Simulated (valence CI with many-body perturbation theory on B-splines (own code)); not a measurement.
Values are calculated unless marked as measured or tabulated.
# From CI to CI+MBPT in At XLV

Level of theory: valence CI with perturbative core correlation (CI+MBPT): five valence electrons over a frozen Dirac-Fock core [Kr], radial functions for each j: 7 s, 7 p, 8 d, 6 f, 4 g, 1 h, with the one-electron correlation potential Σ1, the two-electron term Σ2, the three-electron term Σ3, Breit, model QED; selected CI, second order for the rest (own B-spline code, finite nucleus).

The last digits are not significant, and no measured levels were compared; by estimate large intervals hold to a few tenths of a per cent, small ones and those within an open d or f shell to about a per cent. Only levels of the ground parity were solved; by the run's estimate the other parity begins above the list, which can be wrong where configurations are misplaced.

Each rung adds one term. CI alone is the Dirac-Coulomb CI over the frozen core; QED comes last and gives the full result, which names the levels. Energies are above (4d3/2^4 4d5/2) J=5/2 on the same rung, in eV.

Levels are named by their leading jj configuration (3d3/2^4 stands for four electrons in 3d with j = 3/2), which in mixed levels can hold well under half, so a name can repeat and another be missing. Letters in brackets count levels of one name in rising energy.

| Level | CI alone | Σ1 | Σ2 | Σ3 | Breit | QED | Full |
| --- | --- | --- | --- | --- | --- | --- | --- |
| (4d3/2^3 4d5/2^2) J=5/2 [a] | 31.34 | +0.136 | +0.224 | +0.137 | -0.658 | +0.094 | 31.28 |
| (4d3/2^3 4d5/2^2) J=7/2 [a] | 37.41 | +0.137 | -0.076 | -0.011 | -0.751 | +0.093 | 36.80 |
| (4d3/2^3 4d5/2^2) J=3/2 [a] | 37.87 | +0.136 | +0.114 | -0.048 | -0.628 | +0.094 | 37.53 |
| (4d3/2^3 4d5/2^2) J=11/2 | 39.02 | +0.140 | -0.279 | -0.028 | -0.972 | +0.094 | 37.97 |
| (4d3/2^3 4d5/2^2) J=9/2 | 41.09 | +0.140 | -0.275 | -0.058 | -0.851 | +0.095 | 40.14 |
| (4d3/2^3 4d5/2^2) J=5/2 [b] | 42.53 | +0.140 | -0.169 | -0.083 | -0.757 | +0.095 | 41.76 |
| (4d3/2^3 4d5/2^2) J=1/2 | 44.01 | +0.144 | -0.058 | -0.116 | -0.682 | +0.098 | 43.39 |
| (4d3/2^3 4d5/2^2) J=7/2 [b] | 44.81 | +0.140 | -0.333 | -0.199 | -0.769 | +0.094 | 43.74 |
| (4d3/2^3 4d5/2^2) J=3/2 [b] | 52.41 | +0.145 | +0.056 | -0.250 | -0.644 | +0.099 | 51.81 |
| (4d3/2^2 4d5/2^3) J=5/2 [a] | 67.96 | +0.268 | +0.382 | +0.074 | -1.299 | +0.186 | 67.57 |
| (4d3/2^2 4d5/2^3) J=7/2 [a] | 72.65 | +0.273 | +0.065 | -0.009 | -1.422 | +0.188 | 71.74 |
| (4d3/2^2 4d5/2^3) J=11/2 | 73.78 | +0.276 | -0.148 | -0.009 | -1.622 | +0.188 | 72.47 |
| (4d3/2^2 4d5/2^3) J=9/2 [a] | 74.34 | +0.274 | -0.070 | -0.041 | -1.531 | +0.188 | 73.16 |
| (4d3/2^2 4d5/2^3) J=1/2 [a] | 75.63 | +0.274 | +0.112 | -0.071 | -1.287 | +0.189 | 74.85 |
| (4d3/2^2 4d5/2^3) J=13/2 | 77.06 | +0.279 | -0.367 | -0.073 | -1.796 | +0.188 | 75.30 |
| (4d3/2^2 4d5/2^3) J=3/2 [a] | 76.34 | +0.271 | +0.489 | -0.112 | -1.303 | +0.189 | 75.87 |
| (4d3/2^2 4d5/2^3) J=5/2 [b] | 77.31 | +0.274 | +0.023 | -0.119 | -1.403 | +0.188 | 76.28 |
| (4d3/2^2 4d5/2^3) J=9/2 [b] | 80.23 | +0.274 | +0.146 | -0.156 | -1.500 | +0.189 | 79.19 |
| (4d3/2^2 4d5/2^3) J=7/2 [b] | 81.62 | +0.277 | -0.241 | -0.211 | -1.529 | +0.189 | 80.10 |
| (4d3/2^2 4d5/2^3) J=5/2 [c] | 81.60 | +0.274 | +0.198 | -0.189 | -1.326 | +0.188 | 80.75 |
| (4d3/2^2 4d5/2^3) J=3/2 [b] | 82.39 | +0.273 | -0.176 | -0.340 | -1.400 | +0.187 | 80.93 |
| (4d3/2^2 4d5/2^3) J=1/2 [b] | 84.76 | +0.273 | +0.121 | -0.298 | -1.313 | +0.188 | 83.73 |
| (4d3/2^2 4d5/2^3) J=7/2 [c] | 85.41 | +0.276 | +0.024 | -0.281 | -1.463 | +0.189 | 84.15 |
| (4d3/2^2 4d5/2^3) J=9/2 [c] | 89.67 | +0.278 | -0.259 | -0.312 | -1.500 | +0.189 | 88.07 |
| (4d3/2^2 4d5/2^3) J=3/2 [c] | 96.10 | +0.276 | -0.357 | -0.449 | -1.299 | +0.189 | 94.46 |
| (4d3/2^2 4d5/2^3) J=5/2 [d] | 97.97 | +0.280 | -0.136 | -0.450 | -1.331 | +0.191 | 96.52 |
| (4d3/2 4d5/2^4) J=5/2 [a] | 109.63 | +0.404 | +0.704 | -0.147 | -1.976 | +0.282 | 108.90 |
| (4d3/2 4d5/2^4) J=7/2 [a] | 114.39 | +0.409 | +0.469 | -0.195 | -2.094 | +0.284 | 113.26 |
| (4d3/2 4d5/2^4) J=3/2 [a] | 115.33 | +0.407 | +0.609 | -0.198 | -1.959 | +0.283 | 114.47 |
| (4d3/2 4d5/2^4) J=11/2 | 116.08 | +0.412 | +0.235 | -0.185 | -2.304 | +0.284 | 114.53 |
| (4d3/2 4d5/2^4) J=9/2 | 118.94 | +0.410 | +0.160 | -0.274 | -2.178 | +0.283 | 117.34 |

The middle columns are the shifts that each term adds.

**Question.** How does the ionisation energy move along the ladder, and which term matters most?

**Answer.** CI alone 2262.5, + Σ1 2265.3, + Σ2 2268.9, + Σ3 2269.0, + Breit 2268.0, + QED 2268.0 eV. The largest step is Σ2, 3.6 eV. NIST lists 2266 ± 4 eV (theoretical).

Cost: the run behind this took 6.8 min on one thread of Intel Xeon Platinum 8259CL (Skylake/Cascade Lake). The host was shared, so the time is rough.
